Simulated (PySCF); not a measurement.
Compound: C4H5BrO2.
Z-matrix (Å and degrees, GFN2-xTB geometry), rows numbered from 1:
```
C 
C   1  1.3184
Br  2  1.9066  1  121.99
O   2  1.3630  1  130.59  3   179.76
C   4  1.3570  2  124.25  1     3.99
C   5  1.5006  4  109.27  2  -178.76
O   5  1.1965  4  124.56  2     0.67
H   1  1.0754  2  121.25  3   179.73
H   1  1.0742  2  120.31  3    -0.07
H   6  1.0857  5  109.56  4  -161.31
H   6  1.0890  5  108.64  4    79.76
H   6  1.0864  5  110.36  4   -38.90
```

The closed-shell SCF was solved with PySCF and density fitting under several settings on one GFN2-xTB geometry (grid level 2 and gas phase unless stated).

| settings | basis functions | SCF cycles | E (Eh) | HOMO (eV) | LUMO (eV) | dipole (D) |
| --- | --- | --- | --- | --- | --- | --- |
| PBE0/pcSseg-1 | 168 | 13 | -2879.0696 | -7.40 | -0.74 | 1.41 |
| PBE0/def2-SVPD | 207 | 12 | -2878.8611 | -7.45 | -0.86 | 1.43 |
| LDA/aug-cc-pVDZ | 219 | 15 | -2873.9910 | -6.43 | -2.12 | 1.47 |
| PBE0/pcseg-1, IEF-PCM chloroform | 136 | 12 | -2879.0189 | -7.46 | -0.71 | 1.62 |
| LDA/ANO-RCC-VDZP, grid level 3 | 136 | 15 | -2852.0423 | -6.34 | -1.96 | 1.38 |
| wB97X-D/6-31G* | 126 | 13 | -2879.6599 | -9.02 | 1.42 | 1.39 |

**Question.** Estimate the rows for these settings: (1) BLYP/def2-SVPD, start guess huckel, energy threshold 1e-06 Eh; (2) wB97X-D/def2-SVPD; (3) WP04/pcSseg-1.

**Answer.** 
```
                                                     settings  basis functions  SCF cycles      E (Eh)  HOMO (eV)  LUMO (eV)  dipole (D)
BLYP/def2-SVPD, start guess huckel, energy threshold 1e-06 Eh              207          16  -2879.4374      -6.13      -1.80        1.37
                                            wB97X-D/def2-SVPD              207          13  -2879.4554      -9.29       0.97        1.43
                                                WP04/pcSseg-1              168          14  -2899.1388      -8.51      -3.01        1.34
```

**Question.** Over all rows, what range does the HOMO–LUMO gap span?

**Answer.** From 4.31 eV (LDA/aug-cc-pVDZ) to 10.44 eV (wB97X-D/6-31G*). The functional of the narrowest has no exact exchange, that of the widest range-separated exact exchange.

**Question.** And the dipole moment?

**Answer.** From 1.34 D (WP04/pcSseg-1) to 1.62 D (PBE0/pcseg-1, IEF-PCM chloroform); the largest is 1.21 times the smallest, and the median is 1.41 D.

**Question.** Compare two rows with the functional wB97X-D: wB97X-D/6-31G* and wB97X-D/def2-SVPD. Which energy is lower, and by how much?

**Answer.** wB97X-D/6-31G* (126 functions) lies 0.2045 Eh or 128 kcal/mol below wB97X-D/def2-SVPD (207 functions). The smaller set gives the lower energy; the two sets aren't nested, so the variational bound doesn't order them by size.

wB97X-D ran without the empirical dispersion term, which would shift the total energy alone. Cycle counts include a coarse-grid stage where the run had one. All basis functions are spherical, in the Pople sets too. WP04 was designed for NMR shieldings or shifts; total energies of different functionals aren't comparable. ANO-RCC sets were contracted for a scalar-relativistic Hamiltonian, but ran non-relativistically here. Geometry: GFN2-xTB, one conformer.

Cost: 9 timed runs behind this (inputs of 12 atoms) took 11 to 66 s of wall time each (median 28 s), on one thread of Arm Neoverse V2. For example: PBE0/pcseg-1 NMR shielding, 11 s; wB97X-D/6-31G* NMR shielding, 15 s; WP04/pcSseg-1 NMR shielding, 16 s; TDDFT PBE0/def2-SVPD, 28 s; LDA/aug-cc-pVDZ indirect spin-spin coupling, 28 s; LDA/ANO-RCC-VDZP NMR shielding, 66 s. This isn't a like-for-like benchmark. The hosts were shared with other jobs, which can slow a run.
